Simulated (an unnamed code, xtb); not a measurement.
One start relaxed at several levels (xtb for GFN2-xTB, else the unnamed code in def2-TZVP; the unnamed code runs unrestricted): Cl4HSi2 (intended: SMILES Cl[SiH][Si](Cl)(Cl)Cl), every atom displaced at random, sigma 0.20 A.

```xyz
7

Cl     0.9692     1.3690    -2.3814
Si    -0.4696     0.4038    -1.4426
Si    -0.0245    -0.4773     0.6204
Cl     1.4511     0.6581     1.9228
Cl     1.0584    -2.2667     0.5852
Cl    -1.2740    -0.8466     1.7157
H     -1.7107     1.1598    -1.0201
```
Charge 0, spin multiplicity 2.

Bonds are judged by distance (1.2 times the sum of covalent radii, 1.32 for bridging hydrogen, 1.5 where pieces are held stiffly; atoms across a flat four-ring of two O, N, S or halogen bridges, and doubly bridged s-block atoms, are not joined).

The multiplicity alone is fixed; the levels may sit in different spatial states.

```
level     first stationary point  lowering from it (kcal/mol)  final structure  point group  Cl–Si bonds (Å)  Si–Si bonds (Å)  Si–H bonds (Å)  lowest mode (cm⁻¹)  rough cost (core-s, shared machine)
--------  ----------------------  ---------------------------  ---------------  -----------  ---------------  ---------------  --------------  ------------------  -----------------------------------
GFN2-xTB                 minimum                          0.0       same bonds           C1   2.017 to 2.039            2.299           1.466                  24                                    -
PBE                      minimum                          0.0       same bonds           C1   2.056 to 2.068            2.345           1.501                  29                                  300
PBE0                     minimum                          0.0       same bonds           C1   2.037 to 2.051            2.332           1.489                  30                                  600
```

GFN2-xTB: This xTB method has no spin polarisation; the multiplicity only sets the occupations.
PBE, PBE0: At the end point <S²> = 0.75.
